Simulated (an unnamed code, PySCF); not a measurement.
CH$_{3}$Si (SMILES C[Si]), doublet, geometry from GFN2-xTB. Base run: CASSCF(7,5)/cc-pVDZ (PySCF).

PySCF was given this input:
```python
from pyscf import gto, scf, mcscf
import numpy

mol = gto.Mole()
mol.atom = '''
    C    -1.13003309   -0.01434988   -0.00837063
    Si    0.81254605    0.01031823    0.00601887
    H    -1.51805458   -0.63051020   -0.82150666
    H    -1.54368490    0.98770862   -0.13555297
    H    -1.53370667   -0.41555432    0.92301921
'''
mol.basis = 'cc-pvdz'
mol.spin = 1
mol.verbose = 3
mol.build()

mf = scf.ROHF(mol)
mf.kernel()
mc = mcscf.CASSCF(mf, 5, 7)
mc.fix_spin_(ss=0.75)
mc.kernel()
occ = numpy.linalg.eigvalsh(mc.fcisolver.make_rdm1(mc.ci, mc.ncas, mc.nelecas))[::-1]
ss = mc.fcisolver.spin_square(mc.ci, mc.ncas, mc.nelecas)[0]
print('natural occupations', occ.round(4), ' <S^2>', round(ss, 4))
```

Programs used: unnamed code, PySCF; a row that names a program was run with it.

Each row names what was changed in the base input (with any setting that the change needs).

```json
[
 {"change": "base", "ΔE vs base (mEh)": "0.000", "natural occupations": "2.00 2.00 1.94 1.00 0.06", "<S^2> of the state": "0.75", "outcome": "converged"},
 {"change": "active space = 9 electrons, 7 orbitals", "ΔE vs base (mEh)": "-15.700", "natural occupations": "2.00 2.00 1.98 1.93 1.00 0.06 0.02", "<S^2> of the state": "0.75", "outcome": "converged"},
 {"change": "code = unnamed", "ΔE vs base (mEh)": "-0.046", "natural occupations": "-", "<S^2> of the state": "-", "outcome": "converged"},
 {"change": "solver = newton", "ΔE vs base (mEh)": "0.000", "natural occupations": "2.00 2.00 1.94 1.00 0.06", "<S^2> of the state": "0.75", "outcome": "converged"},
 {"change": "state_average = 2 states", "ΔE vs base (mEh)": "___", "natural occupations": "-", "<S^2> of the state": "-", "outcome": "converged"},
 {"change": "correction = SC-NEVPT2", "ΔE vs base (mEh)": "-200.9", "natural occupations": "2.00 2.00 1.94 1.00 0.06", "<S^2> of the state": "0.75", "outcome": "converged"},
 {"change": "active space = 7 electrons, 8 orbitals", "ΔE vs base (mEh)": "___", "natural occupations": "___", "<S^2> of the state": "0.75", "outcome": "converged"},
 {"change": "conv_tol = 1e-5", "ΔE vs base (mEh)": "0.014", "natural occupations": "2.00 2.00 1.94 1.00 0.06", "<S^2> of the state": "0.75", "outcome": "converged"},
 {"change": "code = unnamed; correction = SC-NEVPT2, all electrons", "ΔE vs base (mEh)": "___", "natural occupations": "-", "<S^2> of the state": "-", "outcome": "converged"},
 {"change": "active space = 7 electrons, 9 orbitals", "ΔE vs base (mEh)": "-", "natural occupations": "-", "<S^2> of the state": "-", "outcome": "not converged"},
 {"change": "fix_spin_ = off", "ΔE vs base (mEh)": "0.000", "natural occupations": "2.00 2.00 1.94 1.00 0.06", "<S^2> of the state": "0.75", "outcome": "converged"}
]
```

### Question
Complete the blanks.

### Answer

- state_average = 2 states, ΔE vs base (mEh): 6.421
- active space = 7 electrons, 8 orbitals, ΔE vs base (mEh): -43.744
- active space = 7 electrons, 8 orbitals, natural occupations: 1.98 1.98 1.92 1.00 0.06 0.02 0.02 0.02
- code = unnamed; correction = SC-NEVPT2, all electrons, ΔE vs base (mEh): -198.8

Active orbitals are taken around the Fermi level unless the row says otherwise; CASSCF can end in different local minima, and two programs can end on different orbitals. State-averaged rows give the lowest state.

Open shells are given as the SCF converged; they aren't shown to be the lowest states, and a large step between rows can be another state.

The unnamed code warned in this series: the state or the total is in doubt.
